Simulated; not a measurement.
U58+, configuration [Ar] 3d10 4s2 4p4.

All-electron calculation, scalar-relativistic Kohn-Sham, PBE, spin-polarised, spherical densities, finite nucleus; open shells are filled with parallel spins first (spin-orbit coupling, left out, can overturn this in heavy ions); Fermi nuclear charge, rms radius 5.8571 fm. Program: a radial shooting solver on a logarithmic mesh with Libxc functionals.

Energy parts (eV):
total: -686731.17
kinetic: 818599.95
electron-nucleus: -1613973.38
Hartree: 117809.52
exchange-correlation: -9167.26

Orbitals (lengths in bohr, moments of r in powers of bohr; r(90%) holds 90 % of the orbital's charge):
orbital  occ.  eigenvalue (eV)       <r^4>  r(90%)  <1/r>
1s up       1        -119301.9   1.961e-07  0.0253  122.5
1s down     1        -119298.9   1.960e-07  0.0253  122.5
2s up       1        -25028.14  0.00002666  0.0894  28.94
2s down     1        -25026.52  0.00002666  0.0894  28.93
2p up       3        -21378.76  0.00002416  0.0872  24.19
2p down     3        -21376.32  0.00002416  0.0872  24.19
3s up       1        -8674.611   0.0008811   0.213  10.84
3s down     1        -8672.167   0.0008801   0.213  10.84
3p up       3        -7650.277    0.001022   0.222  9.517
3p down     3        -7647.510    0.001020   0.222  9.518
3d up       5        -6794.611   0.0007591   0.207  8.829
3d down     5        -6792.023   0.0007574   0.207  8.830
4s up       1        -4193.789     0.01229   0.409  5.284
4s down     1        -4181.652     0.01230   0.409  5.287
4p up       3        -3811.054     0.01491   0.430  4.781
4p down     1        -3798.882     0.01494   0.430  4.781

The highest occupied level is 4p down at -3798.9 eV. The density falls to 0.001 e/bohr^3 at r = 0.78 bohr. Spin moment in Bohr magnetons: 2. For comparison, the ionisation energy in NIST's Atomic Spectra Database is 3753 eV (theoretical). In exact Kohn-Sham theory the highest level is minus the ionisation energy; the functional's error, spin-orbit coupling or QED terms that a run lacks, the filling of open shells and the uncertainty of a tabulated value can all part the two. The electron density at the nucleus is 6.774e+06 e/bohr^3 (large components only).

The calculation behind this needed 0.23 s of wall time on one thread (processor not recorded).
